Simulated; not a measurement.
Relaxation of BH$_{6}$NSiTe (10 atoms, charge 0, multiplicity 1), to a largest force component of 0.02 eV/Å in at most 50 steps.

The calculation used an electronic-structure code, RKS r2SCANh-D4/def2-SVP.

```xyz
10
Properties=species:S:1:pos:R:3
B -1.443 1.030 -1.091
Te -1.901 -0.599 0.287
Si 0.485 -1.187 0.278
N 1.536 0.151 1.026
H -1.495 0.878 -2.286
H -1.186 2.149 -0.679
H 0.742 -2.417 1.075
H 1.010 -1.387 -1.097
H 1.048 0.337 2.012
H 1.289 0.994 0.477
```

Where does it end, and by what steps?

It did not converge within its limit. The force dipped under the threshold on the way, but the program's further checks kept it going. After 49 steps the energy has fallen by 1.111 eV; H5 moved furthest, 1.49 Å.

```json
{"step": "0", "energy less start (eV)": "0.0000", "largest force component (eV/Å)": "2.825", "accepted": "yes"}
{"step": "2", "energy less start (eV)": "-0.4341", "largest force component (eV/Å)": "0.510", "accepted": "yes"}
{"step": "4", "energy less start (eV)": "-0.5065", "largest force component (eV/Å)": "0.424", "accepted": "yes"}
{"step": "6", "energy less start (eV)": "-0.6615", "largest force component (eV/Å)": "0.631", "accepted": "yes"}
{"step": "8", "energy less start (eV)": "-0.8613", "largest force component (eV/Å)": "0.795", "accepted": "yes"}
{"step": "10", "energy less start (eV)": "-1.0478", "largest force component (eV/Å)": "0.342", "accepted": "yes"}
{"step": "12", "energy less start (eV)": "-1.0921", "largest force component (eV/Å)": "0.239", "accepted": "yes"}
{"step": "14", "energy less start (eV)": "-1.1004", "largest force component (eV/Å)": "0.032", "accepted": "yes"}
{"step": "16", "energy less start (eV)": "-1.1010", "largest force component (eV/Å)": "0.019", "accepted": "yes"}
{"step": "18", "energy less start (eV)": "-1.0995", "largest force component (eV/Å)": "0.188", "accepted": "no"}
{"step": "20", "energy less start (eV)": "-1.1028", "largest force component (eV/Å)": "0.045", "accepted": "yes"}
{"step": "22", "energy less start (eV)": "-1.1032", "largest force component (eV/Å)": "0.096", "accepted": "yes"}
{"step": "24", "energy less start (eV)": "-1.1043", "largest force component (eV/Å)": "0.057", "accepted": "yes"}
{"step": "26", "energy less start (eV)": "-1.1048", "largest force component (eV/Å)": "0.036", "accepted": "yes"}
{"step": "28", "energy less start (eV)": "-1.1055", "largest force component (eV/Å)": "0.055", "accepted": "yes"}
{"step": "30", "energy less start (eV)": "-1.1062", "largest force component (eV/Å)": "0.095", "accepted": "yes"}
{"step": "32", "energy less start (eV)": "-1.1069", "largest force component (eV/Å)": "0.083", "accepted": "yes"}
{"step": "34", "energy less start (eV)": "-1.1071", "largest force component (eV/Å)": "0.090", "accepted": "no"}
{"step": "36", "energy less start (eV)": "-1.1082", "largest force component (eV/Å)": "0.050", "accepted": "yes"}
{"step": "38", "energy less start (eV)": "-1.1090", "largest force component (eV/Å)": "0.053", "accepted": "yes"}
{"step": "40", "energy less start (eV)": "-1.1094", "largest force component (eV/Å)": "0.081", "accepted": "yes"}
{"step": "42", "energy less start (eV)": "-1.1096", "largest force component (eV/Å)": "0.094", "accepted": "yes"}
{"step": "44", "energy less start (eV)": "-1.1102", "largest force component (eV/Å)": "0.043", "accepted": "yes"}
{"step": "46", "energy less start (eV)": "-1.1106", "largest force component (eV/Å)": "0.027", "accepted": "yes"}
{"step": "48", "energy less start (eV)": "-1.1108", "largest force component (eV/Å)": "0.033", "accepted": "yes"}
{"step": "49", "energy less start (eV)": "-1.1108", "largest force component (eV/Å)": "0.026", "accepted": "yes"}
```

```xyz
10
Properties=species:S:1:pos:R:3
B -1.624 1.061 -0.964
Te -1.503 -1.047 -1.033
Si 0.664 -1.239 0.313
N 1.327 0.244 0.883
H -2.561 1.571 -1.518
H -0.785 1.709 -0.394
H 0.355 -2.106 1.482
H 1.659 -1.891 -0.581
H 0.830 0.756 1.604
H 1.721 0.892 0.210
```

The run took 85 s on 2 threads of AMD EPYC 9R45 96-Core Processor (Zen 5) (shared host), peak memory 0.28 GiB.
